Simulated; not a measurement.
Results at the PBE0-D4/def2-TZVP geometry: LUMO energy (ωB97M-V/def2-TZVPP) 1.97 eV; HOMO energy (PBE0/def2-TZVPP) -7.38 eV; HOMO energy (PBE/def2-TZVPP) -6.19 eV.

(1) Which molecule gave them?
A. `[SiH3][CH2][AlH][SiH2]Cl`
B. `C=C1[SiH2]C1=C`
C. `C/[C]([GeH3])=C\F`
D. `C/C(F)=[CH]/[GeH3]`

## Answers

(1) D. The others give `[SiH3][CH2][AlH][SiH2]Cl`: 0.68, -7.35, -6.29; `C/[C]([GeH3])=C\F`: 2.30, -7.37, -6.17; `C=C1[SiH2]C1=C`: 0.20, -6.95, -6.02.

Wall time of a run on species here: PBE0-D4/def2-TZVP vibrational analysis, 3.8 min. It ran on 4 threads of Arm Neoverse V1. Shared host; development build.
